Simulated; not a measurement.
`[F][AlH][CH2][SiH3]` + `[NH2][Cd][Br]` → `[SiH3][CH2][AlH][Br]` + `[NH2][Cd][F]`  (redistribution)

Calculated with an electronic-structure code (gas phase, PBE0-D4/def2-TZVP geometries, no zero-point term in ΔE). CCSD(T)/CBS adds triple-zeta CCSD(T) − MP2 to the extrapolated MP2 energy (def2 sets, frozen cores). Functionals use def2-TZVPP. Elements past krypton have def2 core potentials. For Br, Cd outer-core shells are correlated without core-valence functions, which leaves a few kJ/mol of doubt a bond. Scalar relativity is left out up to krypton. Each species was taken in one conformer, which may not be the lowest.

CCSD(T)/CBS gives +1.32 eV.

**Question.** Another level gave +1.28 eV. Which?
A. HF/def2-TZVPP
B. ωB97X-V/def2-TZVPP
C. PBE-D4/def2-TZVPP
D. MP2/def2-TZVPP

**Answer.** B. ωB97X-V 1.28, MP2/def2-TZVPP 1.35, HF/def2-TZVPP 1.50, PBE-D4 1.17 eV.

Largest T1 diagnostic among the species: 0.016.

In def2-TZVPP, CCSD(T) changes the Hartree–Fock value by −0.18 eV (the triples alone add −0.03 eV) and MP2 changes it by −0.15 eV. From PBE to PBE0 (25 % exact exchange), in def2-TZVPP and without D4, ΔE moves by +0.10 eV.

CCSD(T)/CBS has its own doubt, a few kJ/mol and more with outer-core shells, so smaller differences from it don't rank the levels.

Wall times of runs on species here (5 to 10 atoms): PBE-D4/def2-TZVPP single point (4 runs), 1.4 to 3.6 s each; CCSD(T)/def2-TZVPP single point (4 runs), 18 s to 2.7 min each. They ran on 2 to 4 threads of Arm Neoverse V1 or Arm Neoverse V2 (where recorded). Some hosts were shared with other jobs. The program was a development build.
